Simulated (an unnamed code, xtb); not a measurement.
One start, two levels: [SnI3]+ (intended: SMILES [I][Sn+]([I])[I]), every atom displaced at random, sigma 0.10 A.

```xyz
4

Sn     0.0854    -0.0051    -0.1744
I      0.0760     1.3141    -2.3344
I      1.7736     0.5128     1.9334
I     -1.9350    -1.8219     0.5753
```
Charge +1, spin multiplicity 1.

With GFN2-xTB (xtb 6.7.1) the first stationary point (minimum) lies 0.289 eV below the start; the intended bonds are there; point group D3h.

**Question.** What does PBE0/def2-TZVP with def2 ECPs, restricted in the unnamed code give from the same start?

**Answer.** The same connectivity: the first stationary point (minimum) lies 0.413 eV below the start; the intended bonds are there; point group D3h.
Bonds (Å): Sn1–I2 2.591, Sn1–I3 2.591, Sn1–I4 2.591; angles (°): I2–Sn1–I3 120.0, I2–Sn1–I4 120.0, I3–Sn1–I4 120.0.  Bonds are judged by distance (1.2 times the sum of covalent radii, 1.32 for bridging hydrogen, 1.5 where pieces are held stiffly; atoms across a flat four-ring of two O, N, S or halogen bridges, and doubly bridged s-block atoms, are not joined).
